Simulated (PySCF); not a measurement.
## Spin-orbit coupling and the third ionisation energy along the noble gases

Two-component X2C-1e calculated with PySCF 2.14: MP2 on generalised Hartree-Fock spinors (GMP2), with spin-orbit coupling off and on (screened by Boettger's factors); no Breit or QED terms. Values in eV; the references (NIST) lie between the lowest levels. Elements whose determinants are no pure J levels are left out.

```tsv
element	configurations	spin-free	with spin-orbit	shift	reference
Ne (x2c-TZVPall-2c, 1s2 frozen)	[He] 2s2 2p4 → [He] 2s2 2p3	62.994	63.034	0.040	63.423
Ar (x2c-TZVPall-2c, [Ne] frozen)	[Ne] 3s2 3p4 → [Ne] 3s2 3p3	40.155	40.225	0.070	40.735 ± 0.012 (s)
Kr (x2c-TZVPall-2c, [Ne] frozen)	[Ar] 3d10 4s2 4p4 → [Ar] 3d10 4s2 4p3	35.141	35.388	0.247	35.838 ± 0.02
Xe (x2c-TZVPall-2c, [Ar] 3d10 frozen)	[Kr] 4d10 5s2 5p4 → [Kr] 4d10 5s2 5p3	30.043	30.457	0.415	31.05 ± 0.04 (s)
Rn (x2c-TZVPall-2c, [Kr] 4d10 4f14 frozen)	[Xe] 4f14 5d10 6s2 6p4 → [Xe] 4f14 5d10 6s2 6p3	28.305	28.345	0.040	29.4 ± 1 (s)
```

The largest shift is at Xe, 0.415 eV, where spin-orbit coupling lowers the species with more electrons by more than the one with fewer (starting occupations 5p1/2^2 5p3/2^2 and 5p1/2^2 5p3/2^1).

What remains against the references is mostly the basis and correlation beyond MP2. References marked (s) are semi-empirical, (t) theoretical.
